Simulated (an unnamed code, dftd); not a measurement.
Species: C4H6O, charge 0, singlet. C4H6O (SMILES C1=CCOC1).
B3LYP-D3(BJ)/def2-TZVP minimum from the unnamed code:
```xyz
11

C     -0.7370     0.9384    -0.3116
C      0.5515     1.1018    -0.0514
C      1.1733    -0.2168     0.2946
O      0.1058    -1.1637     0.2071
C     -1.1075    -0.5061    -0.1659
H     -1.4427     1.7080    -0.5896
H      1.1027     2.0309    -0.0757
H      1.5953    -0.2288     1.3076
H      1.9744    -0.4983    -0.4008
H     -1.8683    -0.6682     0.6084
H     -1.4892    -0.9377    -1.1001
```
Charge 0, spin multiplicity 1.

Quantity: enthalpy of formation at 298 K (by atomisation, with harmonic B3LYP-D3(BJ) thermal terms and the atoms' measured values of the G2/97 table; no spin-orbit terms), in kJ/mol. Open shells are spin-unrestricted; no spin-orbit coupling. Correlated methods leave the cores frozen. Rows without X2C or -DK are non-relativistic. CBS(X,Y): correlation extrapolated as X^-3, Hartree-Fock from the larger set. A bracket is a step between two methods taken in the basis named. The functionals are non-relativistic, so their misses hold any scalar relativity. 'core' is core correlation in cc-pwCVTZ, 'X2C' scalar relativity in cc-pVTZ-DK, both at CCSD(T). Where a partner has so few electrons that a lower coupled-cluster level is exact, that level stands in.

```json
[
 {"level": "r2SCAN-D3(BJ)/def2-TZVPD", "program": "unnamed code + dftd3", "enthalpy of formation at 298 K (kJ/mol)": "-74.6", "difference against the last row": "-4.3"},
 {"level": "r2SCAN-D4/def2-TZVPD", "program": "unnamed code + dftd4", "enthalpy of formation at 298 K (kJ/mol)": "-73.9", "difference against the last row": "-3.6"},
 {"level": "r2SCAN/def2-TZVPD", "program": "unnamed code", "enthalpy of formation at 298 K (kJ/mol)": "-69.1", "difference against the last row": "1.2"},
 {"level": "MP2/cc-pVTZ", "program": "unnamed code", "enthalpy of formation at 298 K (kJ/mol)": "-31.6", "difference against the last row": "38.7"},
 {"level": "CCSDT(Q)/cc-pVDZ", "program": "unnamed code", "enthalpy of formation at 298 K (kJ/mol)": "291.8", "difference against the last row": "362.1"},
 {"level": "CCSD(T)/CBS(cc-pVTZ,cc-pVQZ) + [CCSDT(Q) - CCSD(T)]/cc-pVDZ + core + X2C", "program": "unnamed code", "enthalpy of formation at 298 K (kJ/mol)": "-70.3", "difference against the last row": "0.0"}
]
```
